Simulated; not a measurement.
**Abstraction of Cl: C2H6ClGa + C2HF2 → C2H6Ga + C2HClF2**

Species: C2H6ClGa `C[CH2][GaH][Cl]`, singlet; C2HF2 `F/[C]=C\F`, doublet; C2H6Ga `C[CH2][GaH]`, doublet; C2HClF2 `F/C=C(\F)Cl`, singlet. A radical takes Cl: the energy is the difference in strength between the Ga–Cl bond broken and the C–Cl bond made.

Shapes, held fixed at every level: PBE0-D4/def2-TZVP. Flexible molecules stand in one conformer, not always the lowest. Programs: an electronic-structure code. The zero-point and thermal change to 298 K, harmonic and unscaled (PBE0-D4/def2-TZVP), is -0.9 kJ/mol.

```
               level           kind  ΔH(298 K) (kJ/mol) core time (sum over the molecules)
         HF/def2-SVP   Hartree–Fock              +111.9                                  –
    SPW92/def2-TZVPP            LDA               +20.9                               12 s
   PBE-D4/def2-TZVPP            GGA               +40.0                               20 s
r2SCAN-D4/def2-TZVPP       meta-GGA               +59.6                               38 s
 B3LYP-D4/def2-TZVPP  global hybrid               +52.1                               32 s
 BHLYP-D4/def2-TZVPP  global hybrid               +65.2                               26 s
   B2PLYP/def2-TZVPP  double hybrid               +54.4                               39 s
```

B2PLYP/def2-TZVPP gives ΔH(298 K) = +54.4 kJ/mol; the levels span +20.9 to +111.9. The median of the levels is +54.4. No measured value is set beside it here. Spin contamination: C2HF2 (⟨S²⟩ up to 0.94). Open shells run unrestricted. Relativity is left out for Ga. Outer-core shells of Ga are correlated, in sets that cover them unevenly. Core time is wall time times threads, on shared x86 and Arm servers, and rough.

Cost: 32 timed runs behind this (inputs of 5 to 10 atoms) took 0.45 s to 1.8 min of wall time each (median 2.5 s), on 2 to 4 threads of Intel Xeon Platinum 8581C (where recorded). Among them: PBE-D4/def2-TZVPP single point (4 runs), 0.85 to 2.5 s each; BHLYP-D4/def2-TZVPP single point (4 runs), 0.95 to 2.9 s each; r2SCAN-D4/def2-TZVPP single point (4 runs), 1.5 to 4.8 s each; PBE0-D4/def2-TZVP vibrational analysis (4 runs), 32 s to 1.8 min each. This isn't a like-for-like benchmark. Some hosts were shared, so the times are rough. The program was a development build.
